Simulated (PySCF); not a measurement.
Species: C7H19NSi.
SMILES with atom numbers: `[CH3:1][SiH2:2][N:3]([CH:4]([CH3:5])[CH3:6])[CH:7]([CH3:8])[CH3:9]` (hydrogens: H10, H11, H12 on C1; H13, H14 on Si2; H15 on C4; H16, H17, H18 on C5; H19, H20, H21 on C6; H22 on C7; H23, H24, H25 on C8; H26, H27, H28 on C9)

A GFN2-xTB structure was refined with PBE0-D3(BJ)/def2-SVP geometry optimisation, gas phase in PySCF 2.14.0. Its GFN2-xTB values:

```
coordinate  GFN2-xTB
    C1–Si2   1.912 Å
    C1–H10   1.054 Å
    Si2–N3   1.726 Å
   Si2–H13   1.461 Å
     N3–C4   1.401 Å
     C4–C5   1.543 Å
    C4–H15   1.102 Å
    C5–H16   1.088 Å
 C1–Si2–N3    112.0°
 Si2–N3–C4    120.9°
 Si2–N3–C7    121.2°
  N3–C4–C5    113.5°
  N3–C7–C8    112.7°
  C4–N3–C7    117.4°
  C5–C4–C6    108.6°
```

Question: How do these coordinates change at the PBE0-D3(BJ)/def2-SVP level?

Answer: 
| coordinate | PBE0-D3(BJ)/def2-SVP (Å or °) | change |
| --- | --- | --- |
| N3–C4 | 1.460 | +0.059 |
| C1–H10 | 1.102 | +0.048 |
| Si2–H13 | 1.500 | +0.039 |
| C1–Si2 | 1.881 | -0.031 |
| C4–C5 | 1.527 | -0.016 |
| Si2–N3 | 1.740 | +0.014 |
| C5–H16 | 1.102 | +0.014 |
| C4–H15 | 1.103 | +0.001 |
| Si2–N3–C7 | 117.8 | -3.4 |
| Si2–N3–C4 | 124.0 | +3.1 |
| C5–C4–C6 | 111.6 | +3.0 |
| C1–Si2–N3 | 113.8 | +1.8 |
| N3–C4–C5 | 112.3 | -1.2 |
| C4–N3–C7 | 118.1 | +0.7 |
| N3–C7–C8 | 112.5 | -0.2 |

The energy falls by 7.6 kcal/mol over 22 energy and gradient evaluations, the largest force component goes from 0.0491 to 3.2e-04 Eh/bohr, and the atoms move by 0.856 Å rms after alignment. The bond that changes most is N3–C4 (silicon-bound nitrogen to sp3 carbon bound to nitrogen), which lengthens by 0.059 Å. Bonds longer at the end by more than 0.005 Å: 17 of 27; shorter: 6. Among the dihedrals that turn most is H14–Si2–N3–C4, from 54° to -20°. Rotational constants go from 1319, 1175, 856.6 to 1325, 1132, 869.1 MHz.

The run used 225 basis functions and 143 SCF cycles in all. Time: 21 min wall; peak memory 1.0 GiB. Hardware: one thread of an Arm Neoverse N1, no GPU, shared host with 64 logical CPUs at a one-minute load of 62.

Not checked by PBE0-D3(BJ)/def2-SVP frequencies. One conformer, not necessarily the lowest.
